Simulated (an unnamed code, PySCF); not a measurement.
C₃H₁₀OSi₂, SMILES CC(=O)[SiH2]C[SiH3]. Atoms are numbered in the order given.

```xyz
16

C      3.1229    -0.7936     0.0575
C      1.8856     0.0521    -0.0762
O      1.9315     1.2091    -0.4335
Si     0.1382    -0.6774     0.3725
C     -1.1312     0.4057    -0.4721
Si    -2.8427     0.4522     0.3008
H      4.0202    -0.1949    -0.1535
H      3.1813    -1.2230     1.0713
H      3.0656    -1.6447    -0.6412
H      0.0255    -0.6184     1.8655
H      0.0350    -2.1143    -0.0335
H     -1.2128     0.0926    -1.5268
H     -0.6946     1.4208    -0.4773
H     -2.7608     0.9765     1.6985
H     -3.4318    -0.9224     0.3512
H     -3.7646     1.3285    -0.4856
```

The structure is a stationary point at PBE0-D3(BJ)/def2-SVP. The structure was generated by enumeration, and PubChem lists no compound with its InChIKey, so it may never have been made. One conformer was computed; it need not be the lowest.

Two levels are set side by side: PBE-D3(BJ)/def2-SVP (unnamed code) and PBE0-D3(BJ)/def2-SVP (unnamed code). Each level has its own optimised geometry; the coordinates shown are those of the second. Frequencies come from the Hessian of PySCF at each geometry. Differences are taken from unrounded values.

```json
[
 {"quantity": "mean bond length (Å)", "PBE0-D3(BJ)": "1.427", "PBE-D3(BJ)": "1.437", "PBE-D3(BJ) minus PBE0-D3(BJ)": "0.010"},
 {"quantity": "bond C1–C2 (Å)", "PBE0-D3(BJ)": "1.505", "PBE-D3(BJ)": "1.513", "PBE-D3(BJ) minus PBE0-D3(BJ)": "0.008"},
 {"quantity": "bond C2–O3 (Å)", "PBE0-D3(BJ)": "1.212", "PBE-D3(BJ)": "1.225", "PBE-D3(BJ) minus PBE0-D3(BJ)": "0.013"},
 {"quantity": "bond C2–Si4 (Å)", "PBE0-D3(BJ)": "1.946", "PBE-D3(BJ)": "1.962", "PBE-D3(BJ) minus PBE0-D3(BJ)": "0.016"},
 {"quantity": "bond Si4–C5 (Å)", "PBE0-D3(BJ)": "1.870", "PBE-D3(BJ)": "1.883", "PBE-D3(BJ) minus PBE0-D3(BJ)": "0.013"},
 {"quantity": "bond C5–Si6 (Å)", "PBE0-D3(BJ)": "1.879", "PBE-D3(BJ)": "1.890", "PBE-D3(BJ) minus PBE0-D3(BJ)": "0.011"},
 {"quantity": "bond C1–H7 (Å)", "PBE0-D3(BJ)": "1.099", "PBE-D3(BJ)": "1.107", "PBE-D3(BJ) minus PBE0-D3(BJ)": "0.008"},
 {"quantity": "bond C1–H8 (Å)", "PBE0-D3(BJ)": "1.103", "PBE-D3(BJ)": "1.111", "PBE-D3(BJ) minus PBE0-D3(BJ)": "0.009"},
 {"quantity": "bond C1–H9 (Å)", "PBE0-D3(BJ)": "1.103", "PBE-D3(BJ)": "1.111", "PBE-D3(BJ) minus PBE0-D3(BJ)": "0.009"},
 {"quantity": "bond Si4–H10 (Å)", "PBE0-D3(BJ)": "1.498", "PBE-D3(BJ)": "1.509", "PBE-D3(BJ) minus PBE0-D3(BJ)": "0.011"},
 {"quantity": "bond Si4–H11 (Å)", "PBE0-D3(BJ)": "1.497", "PBE-D3(BJ)": "1.507", "PBE-D3(BJ) minus PBE0-D3(BJ)": "0.011"},
 {"quantity": "bond C5–H12 (Å)", "PBE0-D3(BJ)": "1.103", "PBE-D3(BJ)": "1.111", "PBE-D3(BJ) minus PBE0-D3(BJ)": "0.008"},
 {"quantity": "bond C5–H13 (Å)", "PBE0-D3(BJ)": "1.105", "PBE-D3(BJ)": "1.113", "PBE-D3(BJ) minus PBE0-D3(BJ)": "0.008"},
 {"quantity": "bond Si6–H14 (Å)", "PBE0-D3(BJ)": "1.495", "PBE-D3(BJ)": "1.505", "PBE-D3(BJ) minus PBE0-D3(BJ)": "0.010"},
 {"quantity": "bond Si6–H15 (Å)", "PBE0-D3(BJ)": "1.496", "PBE-D3(BJ)": "1.506", "PBE-D3(BJ) minus PBE0-D3(BJ)": "0.010"},
 {"quantity": "bond Si6–H16 (Å)", "PBE0-D3(BJ)": "1.495", "PBE-D3(BJ)": "1.506", "PBE-D3(BJ) minus PBE0-D3(BJ)": "0.011"},
 {"quantity": "highest harmonic wavenumber (cm⁻¹)", "PBE0-D3(BJ)": "3179", "PBE-D3(BJ)": "3087", "PBE-D3(BJ) minus PBE0-D3(BJ)": "-92"},
 {"quantity": "mean harmonic wavenumber (cm⁻¹)", "PBE0-D3(BJ)": "1206", "PBE-D3(BJ)": "1166", "PBE-D3(BJ) minus PBE0-D3(BJ)": "-40"},
 {"quantity": "zero-point energy (kcal/mol)", "PBE0-D3(BJ)": "72.43", "PBE-D3(BJ)": "70.01", "PBE-D3(BJ) minus PBE0-D3(BJ)": "-2.42"}
]
```

Exact exchange shortens and stiffens bonds; PBE has none. Differences between two approximate levels are no errors against the true value.
